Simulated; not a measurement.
A set of 12 reactions (silylene loss), with CCSD(T)/CBS values in kJ/mol:

```csv
reaction,ΔE
`FBO[SiH2][SiH3]` → `FBO[SiH3]` + `[SiH2]`,232.4
`[AlH2][B]([SiH3])O[SiH3]` → `[AlH2][BH]O[SiH3]` + `[SiH2]`,221.6
`[SiH3][O][GeH2][SH]` → `[OH][GeH2][SH]` + `[SiH2]`,336.7
`[SiH3][SbH2]` → `[SbH3]` + `[SiH2]`,273.1
`[SiH3]B(Cl)[SeH]` → `ClB[SeH]` + `[SiH2]`,226.2
`FB(F)O[SiH3]` → `OB(F)F` + `[SiH2]`,322.5
`[SiH3][SiH2][SiH2][SiH2][GeH2][SiH3]` → `[SiH3][SiH2][SiH2][SiH2][GeH3]` + `[SiH2]`,262.4
`[SiH3]BS[SiH3]` → `BS[SiH3]` + `[SiH2]`,225.1
`[SiH3][SnH2][CH2]Cl` → `Cl[CH2][SnH3]` + `[SiH2]`,270.0
`O[Si](F)([SiH3])S` → `O[SiH](F)S` + `[SiH2]`,229.9
`OC(O)(F)O[SiH3]` → `OC(O)(O)F` + `[SiH2]`,322.0
`C=CCN[SiH3]` → `C=CCN` + `[SiH2]`,287.0
```

Program: an electronic-structure code. Geometries: PBE0-D4/def2-TZVP. ΔE: electronic, gas phase. CCSD(T)/CBS is the MP2 limit (def2-TZVPP, def2-QZVPP) plus CCSD(T) − MP2 in def2-TZVPP, frozen cores. This one scheme is used for every species. Functionals use def2-TZVPP. B3LYP here is the variant with VWN-RPA as its local correlation; programs differ in this. Elements past krypton have def2 core potentials. For Ge, Sb, Se, Sn outer-core shells are correlated without core-valence functions, which leaves a few kJ/mol of doubt a bond. Scalar relativity is left out up to krypton. One conformer a species, not always the lowest.

(1) Give the mean, mean absolute and largest difference (level minus CCSD(T)/CBS, kJ/mol) for: PBE-D4, r2SCAN-D4, PBE0-D4, B3LYP-D4, ωB97X-V, ωB97M-V, B2PLYP, B3LYP, MP2/def2-TZVPP, SCS-MP2/def2-TZVPP, CCSD(T)/def2-TZVPP, MP2/def2-QZVPP, SCS-MP2/def2-QZVPP, HF/CBS(def2). (Best estimate.)

The largest T1 diagnostic in the set is 0.015, for `[SiH3]BS[SiH3]` (customary mark 0.02).

CCSD(T)/CBS is a level of theory with its own doubt, and the functionals carry their triple-zeta basis error, so these figures describe this set and don't rank the functionals.

Answers

(1) The calculation gave: 
| level | mean | mean absolute | largest |
| --- | --- | --- | --- |
| PBE-D4 | 5.9 | 11.4 | 20.4 |
| r2SCAN-D4 | 20.8 | 20.8 | 27.9 |
| PBE0-D4 | 12.9 | 12.9 | 22.2 |
| B3LYP-D4 | -3.7 | 3.8 | -7.7 |
| ωB97X-V | 8.9 | 8.9 | 12.9 |
| ωB97M-V | -7.2 | 7.2 | -10.7 |
| B2PLYP | -6.8 | 6.8 | -11.7 |
| B3LYP | -18.2 | 18.2 | -25.0 |
| MP2/def2-TZVPP | 10.4 | 10.4 | 16.1 |
| SCS-MP2/def2-TZVPP | -1.9 | 5.8 | -8.7 |
| CCSD(T)/def2-TZVPP | -8.0 | 8.0 | -12.6 |
| MP2/def2-QZVPP | 15.3 | 15.3 | 20.5 |
| SCS-MP2/def2-QZVPP | 3.0 | 4.7 | 11.3 |
| HF/CBS(def2) | -22.3 | 22.8 | -44.6 |

Wall times of runs on species here (3 to 20 atoms): PBE-D4/def2-TZVPP single point (25 runs), 0.3 to 3.4 s each on 2 to 4 threads, plus one NVIDIA H100 GPU for 2 of the runs; B97M-V/def2-TZVPP single point (19 runs), 0.65 to 75 s each on 2 to 4 threads, plus one NVIDIA H100 GPU for 2 of the runs; wB97M-V/def2-TZVPP single point (25 runs), 0.85 to 16 s each on 2 to 4 threads, plus one NVIDIA H100 GPU for 2 of the runs; PBE0-D4/def2-TZVP vibrational analysis (17 runs), 0.9 s to 4.2 min each on 2 to 4 threads. They ran on various AMD EPYC, Arm Neoverse and Intel Xeon processors (where recorded). Some hosts and some GPUs were shared, so the times are rough. The program was a development build.
